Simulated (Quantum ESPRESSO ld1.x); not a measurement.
All-electron atom: Np19+ in [Kr] 4d10 4f14 5s1 5p6 5d6 5f1 (not the ground configuration).

All-electron calculation, Dirac Kohn-Sham, exchange-only B88, spin-unpolarised, spherical densities, point nucleus; open shells fill j = l - 1/2 first. Program: ld1.x of Quantum ESPRESSO 7.5.

Energy parts (eV):
part                energy
total              -782173
kinetic             966634
electron-nucleus  -1996701
Hartree             260677
exchange            -12783

Orbitals (lengths in bohr, moments of r in powers of bohr; <r^-3> diverges for s and p1/2):
| orbital | occ. | eigenvalue (eV) | <r^-3> | <1/r> |
|---|---|---|---|---|
| 1s1/2 | 2 | -119360 | - | 125.6 |
| 2s1/2 | 2 | -22713.5 | - | 31.79 |
| 2p1/2 | 2 | -21918.7 | - | 31.66 |
| 2p3/2 | 4 | -17874.7 | 36760 | 23.08 |
| 3s1/2 | 2 | -6052.43 | - | 11.55 |
| 3p1/2 | 2 | -5692.62 | - | 11.43 |
| 3p3/2 | 4 | -4757.32 | 9170 | 9.163 |
| 3d3/2 | 4 | -4192.77 | 1634 | 9.067 |
| 3d5/2 | 6 | -4004.16 | 1250 | 8.615 |
| 4s1/2 | 2 | -1843.66 | - | 4.959 |
| 4p1/2 | 2 | -1681.16 | - | 4.844 |
| 4p3/2 | 4 | -1434.52 | 2450 | 4.065 |
| 4d3/2 | 4 | -1177.19 | 411.5 | 3.890 |
| 4d5/2 | 6 | -1131.80 | 306.4 | 3.732 |
| 4f5/2 | 6 | -793.540 | 76.65 | 3.478 |
| 4f7/2 | 8 | -781.478 | 71.69 | 3.419 |
| 5s1/2 | 1 | -697.126 | - | 2.278 |
| 5p1/2 | 2 | -631.459 | - | 2.180 |
| 5p3/2 | 4 | -565.821 | 663.1 | 1.908 |
| 5d3/2 | 4 | -466.046 | 101.4 | 1.743 |
| 5d5/2 | 2 | -454.932 | 75.90 | 1.691 |
| 5f5/2 | 1 | -337.224 | 15.69 | 1.441 |
| 5f7/2 | 0 | -334.775 | 14.78 | 1.426 |

The highest occupied level is 5f5/2 at -337.22 eV. Summed over all electrons, <r^2> = 13.46 bohr^2, which gives a Langevin (diamagnetic) susceptibility term of -10.7 x 10^-6 cm^3/mol.

Timing: the run behind this took 0.78 s (wall time) on one thread of Intel Xeon at 2.6 GHz. The host was shared with other jobs, which can slow a run.
